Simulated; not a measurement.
F₄Ta (SMILES [F][Ta]([F])([F])[F]), doublet, at a GFN2-xTB geometry (such geometries of metal compounds can be far from the true shape) (the multiplicity is a formal guess) (core potentials on Ta); the program with B3LYP/def2-SV(P).

A correct input:

The program was given this input:
Input:
```yaml
crystal:
  periodic: [false, false, false]
  atoms:
    - {symbol: Ta, position_ang: [0.00000000, 0.00000000, -0.00000000]}
    - {symbol: F, position_ang: [0.51886739, 1.16694161, -1.28956491]}
    - {symbol: F, position_ang: [0.10389302, -1.25026783, 1.31148402]}
    - {symbol: F, position_ang: [-0.44161278, -1.25382413, -1.23566053]}
    - {symbol: F, position_ang: [-0.18114763, 1.33715035, 1.21374142]}
basis:
  gaussian:
    orbitals: def2-SV_P_.json
hamiltonian:
  xc: b3lyp
magnetization: {spin_polarized: true, initial_magnetization: 1}
```
The basis file holds def2-SV(P) in the JSON format of the Basis Set Exchange.

It converges to -456.28708 Eh.

Edit:
```diff
 magnetization: {spin_polarized: true, initial_magnetization: 1}
+accuracy: tight
```

Problem. What happens when this is run?

Solution. accuracy has a value that isn't offered. The program stops before any SCF cycle: `Error: YAML parse error: error: line 15 column 1: unknown variant 'tight', expected one of low, medium, high`.

Edit:
```diff
   atoms:
-    - {symbol: Ta, position_ang: [0.00000000, 0.00000000, -0.00000000]}
+    - {symbol: Ta, position: [0.00000000, 0.00000000, -0.00000000]}
```

Problem. Predict the outcome of the edited job.

Solution. position was typed without its unit. The program stops before any SCF cycle: `Error: invalid value for 'crystal.atoms': an atom of a molecule in open space has symbol and position_ang alone`.

Edit:
```diff
   xc: b3lyp
-magnetization: {spin_polarized: true, initial_magnetization: 1}
+magnetization: {spin_polarized: true, initial_magnetization: 2}
```

Problem. What does the program do after this edit?

Solution. initial_magnetization was given the multiplicity, not the unpaired electrons. The program stops before any SCF cycle: `Error: a molecule whose nuclei and cores have a total charge of 49 cannot have a net charge of 0 together with 2 unpaired electrons`.
